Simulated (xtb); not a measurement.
Cl$_{3}$Ga, triplet, at a GFN2-xTB geometry (such geometries of metal compounds can be far from the true shape) (a higher spin typed on purpose: for a closed-shell molecule this is an excited state).

The xtb input:
```
$ xtb mol.xyz --gfn 2 --uhf 2 --json

# file mol.xyz
4

Ga    -0.45767992     0.06399269     0.53548351
Cl    -1.71403785    -1.30659704    -0.58862602
Cl     0.69151346     1.64016877    -0.81695315
Cl     1.85711718    -0.45026428     0.42910924
```

### Question
What is the computed total energy (GFN2-xTB run with xtb)?

### Answer
-14.9242 Eh

### Question
What dipole moment does GFN2-xTB give?

### Answer
1.18 D
